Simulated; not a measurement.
All-electron atom: the lawrencium ion Lr5+ in [Rn] 5f12 (the NIST ground configuration).

Calculated with a radial shooting solver on a logarithmic mesh with Libxc functionals: scalar-relativistic Kohn-Sham, exchange-only LDA, spin-polarised, spherical densities, point nucleus; open shells are filled with parallel spins first (spin-orbit coupling, left out, can overturn this in heavy ions).

Energy parts (eV):
part                   energy
total             -1020824.50
kinetic            1278951.41
electron-nucleus  -2651530.15
Hartree             366763.05
exchange            -15008.80

Orbitals (lengths in bohr, moments of r in powers of bohr; r(max) is where P^2 peaks):
orbital,occ.,eigenvalue (eV),<r^2>,r(max),<r>
1s up,1,-154300.0,0.0001857,0.006458,0.01138
1s down,1,-154300.0,0.0001857,0.006458,0.01138
2s up,1,-30241.75,0.002734,0.04004,0.04779
2s down,1,-30241.73,0.002734,0.04004,0.04779
2p up,3,-23884.82,0.002642,0.03567,0.04635
2p down,3,-23884.79,0.002642,0.03567,0.04635
3s up,1,-7945.500,0.01762,0.1145,0.1239
3s down,1,-7945.139,0.01762,0.1145,0.1239
3p up,3,-6227.660,0.02001,0.1206,0.1312
3p down,3,-6227.275,0.02001,0.1206,0.1312
3d up,5,-5010.863,0.01686,0.09921,0.1202
3d down,5,-5010.546,0.01686,0.09921,0.1202
4s up,1,-2197.521,0.07954,0.2539,0.2655
4s down,1,-2197.251,0.07954,0.2539,0.2655
4p up,3,-1640.289,0.09673,0.2779,0.2919
4p down,3,-1640.036,0.09672,0.2779,0.2919
4d up,5,-1176.903,0.1044,0.2803,0.3014
4d down,5,-1176.623,0.1043,0.2803,0.3014
4f up,7,-717.1748,0.09728,0.2383,0.2898
4f down,7,-716.7908,0.09725,0.2383,0.2898
5s up,1,-564.1201,0.3184,0.5130,0.5337
5s down,1,-563.0119,0.3181,0.5128,0.5334
5p up,3,-383.1636,0.4166,0.5785,0.6093
5p down,3,-381.8141,0.4162,0.5782,0.6089
5d up,5,-221.4068,0.5533,0.6421,0.6984
5d down,5,-219.9243,0.5531,0.6417,0.6982
5f up,7,-72.9799,1.013,0.7537,0.9258
5f down,5,-71.5628,1.023,0.7535,0.9295
6s up,1,-130.4786,1.445,1.056,1.139
6s down,1,-129.2873,1.453,1.057,1.142
6p up,3,-85.6233,2.203,1.275,1.405
6p down,3,-84.7849,2.222,1.278,1.411
6d up,0,-48.1368,4.054,1.675,1.900
6d down,0,-47.7147,4.107,1.685,1.913
7s up,0,-45.6725,6.621,2.306,2.447
7s down,0,-45.4530,6.671,2.315,2.456

The highest occupied level is 5f down at -71.563 eV. The density falls to 0.001 e/bohr^3 at r = 2.96 bohr.

Cost: the run behind this took 0.41 s on one thread (processor not recorded).
